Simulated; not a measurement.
def2 core potentials replace the inner electrons of Sn.

Z-matrix (Å, degrees):
```
Sn
O 1 2.0063
Sn 2 1.9897 1 118.78
O 3 1.9951 2 104.83 1 55.00
O 3 1.9951 2 104.90 1 -54.90
Sn 5 1.9951 3 118.22 2 54.81
O 6 1.9896 5 104.90 3 -54.80
O 6 1.9951 7 104.83 1 -55.01
Sn 4 1.9951 3 118.21 2 -54.89
O 9 1.9896 4 104.86 3 54.89
H 3 1.7012 2 114.43 1 180.00
H 9 1.7012 10 114.41 1 -179.98
H 6 1.7012 7 114.43 1 -179.96
C 1 2.1814 2 114.47 3 179.97
C 14 1.5308 1 107.17 2 -59.48
H 15 1.1012 14 111.90 1 60.79
H 15 1.1012 16 108.20 14 123.74
H 15 1.1057 16 107.66 17 116.08
C 14 1.5308 15 111.67 16 177.88
H 19 1.1012 14 111.90 15 -177.96
H 19 1.1012 20 108.20 14 -123.74
H 19 1.1056 20 107.65 21 -116.09
C 14 1.5308 15 111.67 16 -56.31
H 23 1.1012 14 111.90 15 56.23
H 23 1.1012 24 108.21 14 -123.74
H 23 1.1057 24 107.65 25 -116.09
```
Charge 0, spin multiplicity 1.

**Question.** Estimate the LUMO, dipole moment and total energy that CAM-B3LYP-D3(BJ)/def2-SVP // B3LYP-D3(BJ)/def2-SVP run with an electronic-structure code returns for this input.

**Answer.** 
```yaml
LUMO: -0.68 eV
dipole_moment: 2.12 D
total_energy: -1467.6042 Ha
```
